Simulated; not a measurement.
Co I, 27 electrons, occupied as [Ar] 3d7 4s2. All-electron calculation, non-relativistic Kohn-Sham, r2SCAN, spin-polarised, spherical densities, point nucleus; open shells are filled with parallel spins first; meta-GGA in the generalised Kohn-Sham scheme. Program: a radial shooting solver on a logarithmic mesh with Libxc functionals.

Unscreened Slater integrals over Kohn-Sham orbitals (eV). They are taken over the spin-up orbitals. Empty in this configuration: 4p.

\begin{tabular}{lr}
integral & value \\ \hline
F0(4s,4s) & 8.6053 \\
F0(4s,3d) & 11.020 \\
G2(4s,3d) & 1.2169 \\
F0(4s,3p) & 11.249 \\
G1(4s,3p) & 0.56407 \\
F0(4s,4p) & 7.4252 \\
G1(4s,4p) & 4.7011 \\
F0(3d,3d) & 24.777 \\
F2(3d,3d) & 11.276 \\
F4(3d,3d) & 6.9821 \\
F0(3d,3p) & 27.106 \\
F2(3d,3p) & 12.681 \\
G1(3d,3p) & 15.690 \\
G3(3d,3p) & 9.4866 \\
F0(3d,4p) & 8.6958 \\
F2(3d,4p) & 1.5863 \\
G1(3d,4p) & 0.68962 \\
G3(3d,4p) & 0.53735 \\
F0(3p,3p) & 30.082 \\
F2(3p,3p) & 15.055 \\
F0(3p,4p) & 8.8090 \\
F2(3p,4p) & 1.1896 \\
G0(3p,4p) & 0.25897 \\
G2(3p,4p) & 0.29099 \\
F0(4p,4p) & 6.6566 \\
F2(4p,4p) & 3.4432 \\
\end{tabular}

Derived for the open shells (J is the average intra-shell exchange parameter used in DFT+U). 3d: Racah B = F2/49 - 5 F4/441 = 0.1510 eV, C = 35 F4/441 = 0.5541 eV, C/B = 3.67, F4/F2 = 0.619, J = (F2 + F4)/14 = 1.304 eV.

The run behind this took 0.23 s of wall time on one thread (processor not recorded).
